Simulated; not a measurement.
Results at the PBE0-D4/def2-TZVP geometry: HOMO–LUMO gap (PBE/def2-TZVPP) 3.10 eV; size of the dipole moment (PBE/def2-TZVPP) 5.96 D; LUMO energy (PBE0/def2-TZVPP) -1.90 eV.

Each molecule was computed in one conformer, which needn't be the lowest.

Q: Which molecule gave them?
A. `[SiH3][O+]([SiH3])[GaH3-]`
B. `[OH][Al-]([OH])([OH])[SH2+]`
C. `[CH3][Al-]([PH3+])([Cl])[Cl]`
D. `C[BH-](C)[n+]1ccccc1`

A: D. The others give `[OH][Al-]([OH])([OH])[SH2+]`: 5.23, 2.33, -0.29; `[SiH3][O+]([SiH3])[GaH3-]`: 4.75, 2.70, -1.08; `[CH3][Al-]([PH3+])([Cl])[Cl]`: 5.25, 4.87, -0.59.

Wall-clock times of runs on species here: PBE0-D4/def2-TZVP vibrational analysis (3 runs), 1.8 to 4.2 min each. They ran on 4 threads of Arm Neoverse V1 or Arm Neoverse V2 (where recorded). Some shared hosts; development build.
